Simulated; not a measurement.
All-electron atom: neutral francium in [Rn] 6d1 (not the ground configuration).

Calculated with a radial shooting solver on a logarithmic mesh with Libxc functionals: scalar-relativistic Kohn-Sham, r2SCAN, spin-polarised, spherical densities, finite nucleus; open shells are filled with parallel spins first (spin-orbit coupling, left out, can overturn this in heavy ions); meta-GGA in the generalised Kohn-Sham scheme; Fermi nuclear charge, rms radius 5.6951 fm.

Energy parts (hartree):
| part | energy |
|---|---|
| total | -24251.2403 |
| kinetic | 27898.1164 |
| electron-nucleus | -60892.9741 |
| Hartree | 9171.9668 |
| exchange-correlation | -428.3494 |

Orbitals (lengths in bohr, moments of r in powers of bohr; <r^-3> diverges for s and p1/2):
| orbital | occ. | eigenvalue (hartree) | <r^-3> | <r^4> |
|---|---|---|---|---|
| 1s up | 1 | -3727.449 | - | 2.627e-07 |
| 1s down | 1 | -3727.449 | - | 2.627e-07 |
| 2s up | 1 | -683.1761 | - | 0.00003692 |
| 2s down | 1 | -683.1760 | - | 0.00003692 |
| 2p up | 3 | -577.6140 | 37610 | 0.00003198 |
| 2p down | 3 | -577.6140 | 37610 | 0.00003198 |
| 3s up | 1 | -169.0393 | - | 0.001308 |
| 3s down | 1 | -169.0393 | - | 0.001308 |
| 3p up | 3 | -139.1703 | 8946 | 0.001506 |
| 3p down | 3 | -139.1703 | 8946 | 0.001506 |
| 3d up | 5 | -110.8990 | 1038 | 0.001161 |
| 3d down | 5 | -110.8990 | 1038 | 0.001161 |
| 4s up | 1 | -41.21416 | - | 0.02738 |
| 4s down | 1 | -41.21414 | - | 0.02738 |
| 4p up | 3 | -31.39910 | 2274 | 0.03722 |
| 4p down | 3 | -31.39910 | 2274 | 0.03722 |
| 4d up | 5 | -20.69514 | 237.7 | 0.04831 |
| 4d down | 5 | -20.69513 | 237.7 | 0.04831 |
| 4f up | 7 | -9.09682 | 51.00 | 0.06441 |
| 4f down | 7 | -9.09679 | 51.00 | 0.06441 |
| 5s up | 1 | -8.31488 | - | 0.5657 |
| 5s down | 1 | -8.31464 | - | 0.5658 |
| 5p up | 3 | -5.42097 | 480.5 | 0.9479 |
| 5p down | 3 | -5.42073 | 480.5 | 0.9482 |
| 5d up | 5 | -2.19416 | 38.27 | 2.359 |
| 5d down | 5 | -2.19411 | 38.26 | 2.359 |
| 6s up | 1 | -1.10276 | - | 18.58 |
| 6s down | 1 | -1.10258 | - | 18.53 |
| 6p up | 3 | -0.49514 | 60.35 | 51.99 |
| 6p down | 3 | -0.49147 | 61.25 | 49.93 |
| 6d up | 1 | -0.02328 | 0.5433 | 10210 |

The highest occupied level is 6d up at -0.634 eV. The electron density at the nucleus is 4.457e+06 e/bohr^3 (large components only). Spin moment in Bohr magnetons: 1. Summed over all electrons, <r^2> = 135.8 bohr^2, which gives a Langevin (diamagnetic) susceptibility term of -108 x 10^-6 cm^3/mol. The spin density at the nucleus is -2.087 e/bohr^3 (1s 0.030, 2s -0.077, 3s -0.018, 4s 0.060, 5s -0.155, 6s -1.927). The density falls to 0.001 e/bohr^3 at r = 4.48 bohr.

Cost: the run behind this took 0.3 s of wall time on one thread (processor not recorded).
